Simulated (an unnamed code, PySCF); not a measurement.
BF3, singlet, geometry from GFN2-xTB, with bond 3-1 at 2.4 times its length. Base run: CASSCF(6,4)/cc-pVDZ in PySCF.

Input for PySCF:
```python
from pyscf import gto, scf, mcscf
import numpy

mol = gto.M(
    atom='''
B    -0.000000    0.000000   -0.000000
F    -0.006598    1.300362   -0.000881
F     2.710661   -1.546717    0.007804
F    -1.122844   -0.655897   -0.002371
''',
    basis='cc-pvdz',
    charge=0,
    spin=0,
    verbose=4,
)

mf = scf.RHF(mol)
mf.kernel()
mc = mcscf.CASSCF(mf, 4, 6)
mc.fix_spin_(ss=0.0)
mc.kernel()
occ = numpy.linalg.eigvalsh(mc.fcisolver.make_rdm1(mc.ci, mc.ncas, mc.nelecas))[::-1]
ss = mc.fcisolver.spin_square(mc.ci, mc.ncas, mc.nelecas)[0]
print('natural occupations', occ.round(4), ' <S^2>', round(ss, 4))
```

Programs used: unnamed code, PySCF; a row that names a program was run with it.

Variants of this job, named by their change:

```
change                                  ΔE vs base (mEh)                 natural occupations  <S^2> of the state        outcome
--------------------------------------  ----------------  ----------------------------------  ------------------  -------------
base                                               0.000                 2.00 2.00 1.29 0.71                0.00      converged
active space = 8 electrons, 7 orbitals               ___                                 ___                0.00      converged
solver = newton                                   -0.006                 2.00 2.00 1.29 0.71                0.00      converged
start = MP2 natural orbitals                           -                                   -                   -  not converged
active space = 2 electrons, 2 orbitals             0.034                           1.29 0.71                0.00      converged
fix_spin_ = off                                   -0.082                 2.00 2.00 1.29 0.71                0.00      converged
code = unnamed                                     -0.080                                   -                   -      converged
active space = 6 electrons, 8 orbitals               ___                                 ___                0.00      converged
conv_tol = 1e-5                                    0.003                 2.00 2.00 1.29 0.71                0.00      converged
orbitals = fixed (CASCI)                             ___                                 ___                0.00      converged
active space = 6 electrons, 7 orbitals           -54.747  1.99 1.99 1.34 0.65 0.01 0.01 0.00                0.00      converged
```

**Question.** Some entries are withheld; supply them.

**Answer.** 
- active space = 8 electrons, 7 orbitals, ΔE vs base (mEh): -29.886
- active space = 8 electrons, 7 orbitals, natural occupations: 2.00 1.99 1.99 1.33 0.67 0.01 0.01
- active space = 6 electrons, 8 orbitals, ΔE vs base (mEh): -60.087
- active space = 6 electrons, 8 orbitals, natural occupations: 1.99 1.99 1.34 0.66 0.01 0.01 0.00 0.00
- orbitals = fixed (CASCI), ΔE vs base (mEh): 51.014
- orbitals = fixed (CASCI), natural occupations: 2.00 2.00 1.44 0.56

Active orbitals are taken around the Fermi level unless the row says otherwise; CASSCF can end in different local minima, and two programs can end on different orbitals. State-averaged rows give the lowest state.
